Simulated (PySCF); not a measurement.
## Atomic charges by several schemes

Species: Ga(H2S)Me3, C₃H₁₁GaS.
Cartesian coordinates in Å at the PBE0-D3(BJ)/def2-SVP level; atoms count from 1:
```
atom  x, y, z in Å
Ga1    0.0526    0.1049   -0.3372
S2     0.0607    0.0966    2.3835
H3    -1.2406   -0.2338    2.5306
H4     0.4676   -1.1834    2.5263
C5     2.0266    0.0933   -0.5443
H6     2.2802    0.0317   -1.6165
H7     2.4935   -0.7772   -0.0562
H8     2.4986    1.0072   -0.1513
C9    -0.9374    1.8142   -0.5304
H10   -0.9716    2.0974   -1.5962
H11   -0.4401    2.6384    0.0049
H12   -1.9791    1.7466   -0.1794
C13   -0.9362   -1.6082   -0.5455
H14   -1.9312   -1.5787   -0.0726
H15   -0.3813   -2.4659   -0.1323
H16   -1.0968   -1.8170   -1.6169
```

Density: PBE0/pcSseg-1 (pcSseg-2 on Ga) (PySCF); schemes: Mulliken, IAO, Hirshfeld and ESP-fitted. Geometry: PBE0-D3(BJ)/def2-SVP; no solvent, vibrations or thermal averaging. The calculation is non-relativistic, for gallium too.

Problem. Tabulate the Mulliken, IAO, Hirshfeld and ESP-fitted charges.

Solution. In e; atoms taken as equivalent share a row and are averaged (×n: the atom named and its like, n in all):

| atom | environment | Mulliken | IAO | Hirshfeld | ESP-fitted |
| --- | --- | --- | --- | --- | --- |
| Ga1 | gallium bonded to 3 C and S | +0.250 | +0.745 | +0.394 | +0.975 |
| S2 | sulfur bonded to Ga and 2 H | -0.172 | -0.024 | +0.061 | -0.299 |
| H3/H4 | hydrogen on S2 | +0.175 | +0.121 | +0.084 | +0.199 |
| C5/C9/C13 | carbon bonded to Ga and 3 H | -0.531 | -0.737 | -0.271 | -0.805 |
| H6 (×9) | hydrogen on C5 | +0.130 | +0.138 | +0.021 | +0.149 |

Mean size of the charges over all atoms: ESP-fitted 0.339 e, IAO 0.279 e, Mulliken 0.221 e, Hirshfeld 0.102 e. Each set sums to the total charge, 0, to within 0.001 e. The Hirshfeld scheme divides the density at each point in proportion to the densities of the neutral, spherically averaged free atoms. The IAO scheme projects the occupied orbitals on a minimal set of polarised atomic orbitals and counts the electrons in each atom's part of it.

Some averages cover members that differ in this geometry: C5/C9/C13, ESP-fitted -0.918 to -0.732; H6 (×9), ESP-fitted +0.119 to +0.189 e.

Lowest charge. All schemes agree: Mulliken C5/C9/C13 (-0.531); IAO C5/C9/C13 (-0.737); Hirshfeld C5/C9/C13 (-0.271); ESP-fitted C5/C9/C13 (-0.805).

Highest charge. All schemes agree: Mulliken Ga1 (+0.250); IAO Ga1 (+0.745); Hirshfeld Ga1 (+0.394); ESP-fitted Ga1 (+0.975).

Problem. How many electrons does the IAO scheme count on Ga1?

Solution. Z − q = 31 − (+0.745) = 30.255.

Problem. How closely do the schemes follow one another over all atoms?

Solution. Correlation coefficient and root-mean-square difference: IAO with ESP-fitted 0.98, 0.106 e; IAO with Hirshfeld 0.96, 0.238 e; Hirshfeld with ESP-fitted 0.95, 0.309 e; Mulliken with IAO 0.95, 0.158 e; Mulliken with ESP-fitted 0.94, 0.223 e; Mulliken with Hirshfeld 0.85, 0.158 e.

Problem. Sum the charges by element, for elements with more than one atom.

Solution. 
```json
{"element": "H", "atoms": "11", "Mulliken": "+1.516", "IAO": "+1.489", "Hirshfeld": "+0.357", "ESP-fitted": "+1.741"}
{"element": "C", "atoms": "3", "Mulliken": "-1.593", "IAO": "-2.210", "Hirshfeld": "-0.813", "ESP-fitted": "-2.416"}
```

The PBE0/pcSseg-1 Ga:pcSseg-2 NMR shielding run behind this (16 atoms in its input) took 23 s of wall time on one thread of AMD EPYC 9R45, with a peak memory of 1 GiB. The host was shared with other jobs.
